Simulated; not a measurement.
Reactions of CH₇B₂FSi (`B[SiH](C)BF`).

Isolated molecules relaxed with PBE0-D4/def2-TZVP; ΔE leaves out vibrations. CBS: MP2 limit from def2 TZ/QZ plus the TZ coupled-cluster correction, frozen cores. This one scheme is used for every species. DFT in def2-TZVPP. For As outer-core shells are correlated without core-valence functions, which leaves a few kJ/mol of doubt a bond. Scalar relativity is left out up to krypton. One conformer a species, not always the lowest.

```tsv
reaction	CCSD(T)/CBS(def2) (kJ/mol)
`B[SiH](C)BF` + `OBO` → `OBOBF` + `B[SiH2]C`	?
`B[SiH](C)BF` + `CO[SiH](N)F` → `C[SiH](N)BF` + `B[SiH](F)OC`	44
`B[SiH](C)BF` + `[NH2][AlH][SiH3]` → `[NH2][AlH][BH]F` + `B[SiH](C)[SiH3]`	18
`B[SiH](C)BF` + `[SiH3][AsH2]` → `FB[AsH2]` + `B[SiH](C)[SiH3]`	-14
`B[SiH](C)BF` + `N#CCF` → `N#CBF` + `B[SiH](C)CF`	?
`B[SiH](C)BF` + `CB[SiH3]` → `CBBF` + `B[SiH](C)[SiH3]`	-25
```

(1) Fill in the missing values. (Estimate.)

Largest T1 diagnostic: 0.015, for `N#CBF`.

Answers

(1) The calculation gave: `B[SiH](C)BF` + `OBO` → `OBOBF` + `B[SiH2]C`: -147.5 kJ/mol; `B[SiH](C)BF` + `N#CCF` → `N#CBF` + `B[SiH](C)CF`: -74.6 kJ/mol.

Wall times of runs on species here (5 to 13 atoms): PBE0-D4/def2-TZVPP single point (17 runs), 1.1 to 4.9 s each; PBE0-D4/def2-TZVP vibrational analysis (14 runs), 23 s to 3.7 min each. They ran on 2 to 4 threads of various AMD EPYC and Arm Neoverse processors (where recorded). Some hosts were shared with other jobs. The program was a development build.
